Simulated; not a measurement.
Values are calculated unless marked as measured or tabulated.
Md I, configuration [Rn] 5f13 7s2.

Code: a radial shooting solver on a logarithmic mesh with Libxc functionals. Model: scalar-relativistic Kohn-Sham, BLYP, spin-polarised, spherical densities, point nucleus; open shells are filled with parallel spins first (spin-orbit coupling, left out, can overturn this in heavy ions).

Energy parts (hartree):
part                       energy
total                 -35655.4476
kinetic                44097.3561
electron-nucleus      -92276.4140
Hartree                13086.4979
exchange-correlation    -562.8876

Orbitals (lengths in bohr, moments of r in powers of bohr; <r^-3> diverges for s and p1/2):
orbital  occ.  eigenvalue (hartree)      <r^2>  <r^-3>
1s up       1             -5391.275  0.0001975       -
1s down     1             -5391.275  0.0001975       -
2s up       1             -1045.985   0.002916       -
2s down     1             -1045.985   0.002916       -
2p up       3             -834.0943   0.002774   71590
2p down     3             -834.0941   0.002774   71590
3s up       1             -271.5892    0.01875       -
3s down     1             -271.5838    0.01875       -
3p up       3             -214.0905    0.02105   18030
3p down     3             -214.0847    0.02105   18030
3d up       5             -171.8351    0.01770    1817
3d down     5             -171.8305    0.01770    1817
4s up       1             -72.71755    0.08492       -
4s down     1             -72.71405    0.08492       -
4p up       3             -54.04665     0.1024    4978
4p down     3             -54.04378     0.1023    4978
4d up       5             -37.94670     0.1106   465.5
4d down     5             -37.94347     0.1106   465.4
4f up       7             -21.76788     0.1041   107.7
4f down     7             -21.76271     0.1041   107.7
5s up       1             -16.73676     0.3444       -
5s down     1             -16.72089     0.3442       -
5p up       3             -10.73847     0.4484    1297
5p down     3             -10.71836     0.4481    1299
5d up       5              -5.20128     0.6042   102.0
5d down     5              -5.17849     0.6040   102.1
5f up       7              -0.19892      1.491   12.22
5f down     6              -0.17809      1.520   12.15
6s up       1              -2.28050      1.681       -
6s down     1              -2.26193      1.686       -
6p up       3              -0.92678      2.857   185.0
6p down     3              -0.91449      2.877   183.3
7s up       1              -0.14834      16.41       -
7s down     1              -0.14706      16.54       -

The highest occupied level is 7s down at -4.002 eV. The density falls to 0.001 e/bohr^3 at r = 4.97 bohr. For comparison, the ionisation energy in NIST's Atomic Spectra Database is 6.6 eV (semi-empirical). In exact Kohn-Sham theory the highest level is minus the ionisation energy, but local and semilocal functionals leave it too shallow, through self-interaction and a potential that decays too fast; potentials with the right tail come closer. Spin moment in Bohr magnetons: 1. Summed over all electrons, <r^2> = 86.21 bohr^2, which gives a Langevin (diamagnetic) susceptibility term of -68.3 x 10^-6 cm^3/mol.

The calculation behind this took 0.41 s of wall time on one thread (processor not recorded).
